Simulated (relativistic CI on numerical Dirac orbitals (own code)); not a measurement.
Radial parameters of Fr+

Computed by Dirac-Coulomb-Breit CI, separate exchange-only KLI orbitals for each configuration, model QED (radiative potential, 1s self-energy scaled to tabulated hydrogen-like ionisation energies), valence Slater integrals scaled by 0.85, P86 correlation energy added to each configuration (own radial code, finite nucleus).

Slater integrals F^k, G^k are unscaled and averaged over j, outside the closed core [Xe] 4f14 5d10; ζ comes from projecting the Hamiltonian with its Breit term on Σ l·s of the shell.

- 6s2.6p5.6d: ζ(6p) = 26616, F^2(6p,6d) = 25382, G^1(6p,6d) = 24775, G^3(6p,6d) = 15415, ζ(6d) = 246.16 cm⁻¹; <r>(6p) = 2.199, <r^2>(6p) = 5.479, <r>(6d) = 3.983, <r^2>(6d) = 18.5 (bohr units).
- 6s2.6p5.7s: ζ(6p) = 26865, G^1(6p,7s) = 5591.9 cm⁻¹; <r>(6p) = 2.189, <r^2>(6p) = 5.426, <r>(7s) = 4.611, <r^2>(7s) = 23.77 (bohr units).
- 6s2.6p5.7p: ζ(6p) = 27144, F^2(6p,7p) = 9575, G^0(6p,7p) = 1833.4, G^2(6p,7p) = 2402.8, ζ(7p) = 2458.6 cm⁻¹; <r>(6p) = 2.17, <r^2>(6p) = 5.317, <r>(7p) = 6.037, <r^2>(7p) = 40.6 (bohr units).

In this model ζ of a weakly bound d, f or g electron outside closed shells comes out too small, for d by up to a factor of two or three and at times with the wrong sign; that of an outer p electron is too small as well.

Correlation outside the listed configurations is missing or only estimated: errors of thousands of cm⁻¹ between configurations and terms are usual at this charge. Rates and lifetimes follow the computed energies and can be off by large factors. The fine structure of a lone outer electron comes out too small, for d and f at times inverted, and misplaced configurations move strength between like terms.

Averages of the first 10 configurations, taken without configuration mixing, which lowers the lowest level and can move excited configurations by several eV; other configurations of the list can lie among them:

```csv
Configuration,Parity,States,Average energy above the lowest level (eV)
6s2.6p6,even,1,0.0
6s2.6p5.6d,odd,60,14.6
6s2.6p5.7s,odd,12,13.0
6s2.6p5.7p,even,36,15.7
6s2.6p5.8s,odd,12,17.9
6s2.6p5.7d,odd,60,18.5
6s2.6p5.5f,even,84,18.9
6s2.6p5.8p,even,36,18.9
6s2.6p5.6f,even,84,20.2
6s2.6p5.8d,odd,60,20.1
```

Run time: the calculation behind this took 3.6 s on one thread of Arm Neoverse N1. The host was shared, so the time is rough.
